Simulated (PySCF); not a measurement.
Electrostatic solvation of a mixed set.

All values: PBE0/pcSseg-1 (PySCF, non-relativistic), each on one gas-phase PBE0-D3(BJ)/def2-SVP geometry that isn't relaxed in the solvent. The solvent is an IEF-PCM continuum (Bondi radii, 1.10 Å for H, scaled by 1.2). The model holds no explicit solvent molecules, cavitation or dispersion. Spin–orbit coupling is left out although an atom past zinc is present.

Question: Order them by E(solvent) − E(gas) in water (ε = 78.36), most negative first (kcal/mol).
A. `[N:1]#[C:2][C@H:3]1[CH2:4][CH2:5][C@H:6]([C:7]#[N:8])[CH2:9][CH2:10]1` with C2–C3–C4–C5 68°, C3–C4–C5–C6 55°, C4–C5–C6–C7 68°, C5–C6–C9–C10 55°
B. `[CH3:1][NH:2][GeH2:3][C:4]([CH3:5])([CH3:6])[CH3:7]` with C1–N2–Ge3–C4 165°
C. `[CH3:1][CH2:2][CH2:3][CH2:4][N:5]([CH3:6])[GeH3:7]` with C1–C2–C3–C4 179°, C2–C3–C4–N5 174°, C3–C4–N5–C6 -172°
D. `[CH2:1]=[CH:2][c:3]1[cH:4][cH:5][n:6][n:7]1[CH:8]1[CH2:9][CH2:10]1` with C1–C2–C3–C4 -7°, N6–N7–C8–C9 -37°

Answer: A (-11.2), D (-6.4), B (-2.6), C (-1.5).

```tsv
SMILES	charge	ΔE (kcal/mol)	polarisation term (kcal/mol)	HOMO shift (eV)	dipole gas (D)	dipole solvent (D)	atoms
N#C[C@H]1CC[C@H](C#N)CC1	0	-11.2	-13.6	+0.31	0.00	0.00	20
C=Cc1ccnn1C1CC1	0	-6.4	-7.5	-0.16	2.05	3.04	20
C[NH][GeH2][C](C)(C)C	0	-2.6	-2.9	-0.01	0.68	0.96	22
CCCC[N](C)[GeH3]	0	-1.5	-1.7	0.00	0.60	0.79	22
```

The polarisation term is half the interaction of the solute with the induced surface charges.

Cost: 8 timed runs behind this (PBE0/pcSseg-1 NMR shielding; inputs of 20 to 22 atoms) took 33 s to 1.8 min of wall time each (median 52 s), on one thread of Arm Neoverse N1 or Arm Neoverse V1 (where recorded). Some hosts were shared with other jobs, which can slow a run.
